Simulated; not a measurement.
Sg I, 106 electrons, occupied as [Rn] 5f14 6d4 7s2. Calculated with a radial shooting solver on a logarithmic mesh with Libxc functionals: scalar-relativistic Kohn-Sham, exchange-only B88, spin-unpolarised, spherical densities, point nucleus.

Unscreened Slater integrals over Kohn-Sham orbitals (cm^-1). Empty in this configuration: 7p.

F0(6d,6d): 83515
F2(6d,6d): 42072
F4(6d,6d): 27318
F0(6d,7s): 71983
G2(6d,7s): 28582
F0(6d,5f): 108960
F2(6d,5f): 28942
F4(6d,5f): 13971
G1(6d,5f): 11491
G3(6d,5f): 9414.3
G5(6d,5f): 7326.7
F0(6d,6p): 102260
F2(6d,6p): 45325
G1(6d,6p): 48054
G3(6d,6p): 29868
F0(6d,7p): 44572
F2(6d,7p): 13931
G1(6d,7p): 9721.1
G3(6d,7p): 6517.5
F0(7s,7s): 65689
F0(7s,5f): 84594
G3(7s,5f): 3432.5
F0(7s,6p): 81275
G1(7s,6p): 8540.3
F0(7s,7p): 43329
G1(7s,7p): 17864
F0(5f,5f): 230460
F2(5f,5f): 115890
F4(5f,5f): 76490
F6(5f,5f): 56514
F0(5f,6p): 167870
F2(5f,6p): 69185
G2(5f,6p): 38093
G4(5f,6p): 29216
F0(5f,7p): 47291
F2(5f,7p): 4174.6
G2(5f,7p): 874.20
G4(5f,7p): 773.63
F0(6p,6p): 143970
F2(6p,6p): 78663
F0(6p,7p): 46529
F2(6p,7p): 7324.1
G0(6p,7p): 1017.8
G2(6p,7p): 1379.3
F0(7p,7p): 34744
F2(7p,7p): 17423

Derived for the open shells (J is the average intra-shell exchange parameter used in DFT+U). 6d: Racah B = F2/49 - 5 F4/441 = 548.9 cm^-1, C = 35 F4/441 = 2168 cm^-1, C/B = 3.95, F4/F2 = 0.649, J = (F2 + F4)/14 = 4956 cm^-1.

Time and hardware: the calculation behind this took 0.25 s (wall time) on one thread (processor not recorded).
